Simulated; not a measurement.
Reactions of C4H10Ge (`C[CH2][Ge][CH2]C`).

Program: an electronic-structure code. Geometries: PBE0-D4/def2-TZVP. ΔE: electronic, gas phase. CCSD(T)/CBS is the MP2 limit (def2-TZVPP, def2-QZVPP) plus CCSD(T) − MP2 in def2-TZVPP, frozen cores. This one scheme is used for every species. Functionals use def2-TZVPP. def2 core potentials past Kr. For Ge, I, Se outer-core shells are correlated without core-valence functions, which leaves a few kJ/mol of doubt a bond. Scalar relativity is left out up to krypton. Each species was taken in one conformer, which may not be the lowest.

| reaction | B2PLYP (kJ/mol) | ωB97X-V (kJ/mol) |
| --- | --- | --- |
| `C[CH2][Ge][CH2]C` + `C[SiH2]O` → `CCO[SiH2]C` + `C[CH2][GeH]` | 59 | 55 |
| `C[CH2][Ge][CH2]C` + HI → `CCI` + `C[CH2][GeH]` | 18 | 22 |
| `C[CH2][Ge][CH2]C` + `BNC` → `BN(C)CC` + `C[CH2][GeH]` | 44 | 40 |
| `C[CH2][Ge][CH2]C` + H₂Se → `CC[SeH]` + `C[CH2][GeH]` | 22 | 24 |

Q: Give the CCSD(T)/CBS values in the same order. (Best estimate.)

A: Computed: 69, 22, 46, 29 kJ/mol.

Largest T1 diagnostic: 0.012, for `BNC`.

Wall times of runs on species here: PBE0-D4/def2-TZVP vibrational analysis (9 runs), 3.6 s to 17 min each. They ran on 2 to 4 threads of various AMD EPYC, Arm Neoverse and Intel Xeon processors (where recorded), plus one NVIDIA H100 GPU for one of the runs. Some shared hosts and GPUs; development build.
